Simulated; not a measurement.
Ionisation ladder of selenium, from Se17+ to Se28+. Each ion is in the ground configuration listed by NIST, and IE = E(next ion) - E(this ion). Method: Dirac Kohn-Sham, PBE, spin-unpolarised, spherical densities, finite nucleus; open shells are shared between the two j in proportion to 2j + 1; Fermi nuclear charge, rms radius 4.14 fm; computed with a radial shooting solver on a logarithmic mesh with Libxc functionals.

species  configuration  E (hartree)  IE, Delta-SCF (eV)  <r> HOMO (bohr)  IE, NIST (eV)       kind  error (eV)
Se17+     [Ne] 3s2 3p5  -2276.88780              699.74            0.499            693  semi-emp.        +6.3
Se18+     [Ne] 3s2 3p4  -2251.17277              745.61            0.493            740  semi-emp.        +5.8
Se19+     [Ne] 3s2 3p3  -2223.77219              792.13            0.486            798  semi-emp.        -5.9
Se20+     [Ne] 3s2 3p2  -2194.66210              839.20            0.480            846  semi-emp.        -6.6
Se21+     [Ne] 3s2 3p1  -2163.82209              886.69            0.474            887  semi-emp.        -0.3
Se22+         [Ne] 3s2  -2131.23689              991.48            0.479            990  semi-emp.        +1.9
Se23+         [Ne] 3s1  -2094.80084              1037.7            0.475         1036.4  semi-emp.        +1.3
Se24+             [Ne]  -2056.66697              2557.2            0.168           2541  semi-emp.       +16.5
Se25+     [He] 2s2 2p5  -1962.69114              2695.4            0.166           2674  semi-emp.       +21.4
Se26+     [He] 2s2 2p4  -1863.63586              2836.0            0.164           2820  semi-emp.       +16.0
Se27+     [He] 2s2 2p3  -1759.41618              2978.6            0.162           2964  semi-emp.       +14.6
Se28+     [He] 2s2 2p2  -1649.95523              3123.0            0.159           3146  semi-emp.       -23.0

Reference values: NIST Atomic Spectra Database (exp. = measured, semi-emp. = semi-empirical, theory = theoretical value adopted there). Errors are taken from the NIST values before rounding. The ionisation energy per charge of the ion left behind rises most, in proportion, at Se24+ ([Ne]), from 43.236 to 102.29 eV. Against the entries that are not theoretical the mean signed error is +0.2 % and the largest +0.9 %. Spin polarisation and multiplet splitting are left out, so open shells lie too high by an amount that depends on their filling. Sharing an open shell by 2j + 1 raises it above the true ground level by a part of the spin-orbit splitting, which enters the differences from NIST.

Beside tabulated values, note that spin-unpolarised runs miss the spin-polarisation part of the exchange energy of open shells.

Cost: 13 timed runs behind this took 0.03 to 2.7 s of wall time each (median 0.04 s), on one thread (processor not recorded).
